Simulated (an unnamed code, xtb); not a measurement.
One start relaxed at several levels (xtb for GFN2-xTB, else the unnamed code in def2-TZVP; the unnamed code runs restricted): SiGeBr2, start arrangement: trans-bent.

```xyz
4

Si    -0.3594    -0.7783    -0.7909
Ge     0.3545     0.7348     0.8019
Br    -0.6102    -3.0134    -0.2301
Br     0.6151     3.0570     0.2193
```
Charge 0, spin multiplicity 1.

Bonds are judged by distance (1.2 times the sum of covalent radii, 1.32 for bridging hydrogen, 1.5 where pieces are held stiffly; atoms across a flat four-ring of two O, N, S or halogen bridges, and doubly bridged s-block atoms, are not joined).

| level | first stationary point | lowering from it (kcal/mol) | final structure | point group | Br–Ge bonds (Å) | Br–Si bonds (Å) | Ge–Si bonds (Å) | lowest mode (cm⁻¹) | rough cost (core-s, shared machine) |
|---|---|---|---|---|---|---|---|---|---|
| GFN2-xTB | minimum | 0.0 | network as at the start; planar, 3 bonds (2 Br with 1 neighbour, 1 Ge with 2 neighbours, 1 Si with 2 neighbours) | Cs | 2.393 | 2.279 | 2.281 | 31 | - |
| PBE0-D3(BJ) | not proven a minimum (small imaginary modes left: 15i cm⁻¹) | 0.0 | network as at the start; a trans-bent chain Br–Si–Ge–Br | Cs | 2.307 | 2.213 | 2.242 | 15i | 300 |

GFN2-xTB: Another start of this set ends 15.8 kcal/mol lower at this level (three-dimensional, 4 bonds (1 Br with 1 neighbour, 1 Br with 2 neighbours, 1 Ge with 3 neighbours, 1 Si with 2 neighbours); C1).
PBE0-D3(BJ): Another start of this set ends 30.2 kcal/mol lower at this level (three-dimensional, 5 bonds (2 Br with 2 neighbours, 1 Ge with 3 neighbours, 1 Si with 3 neighbours); Cs).
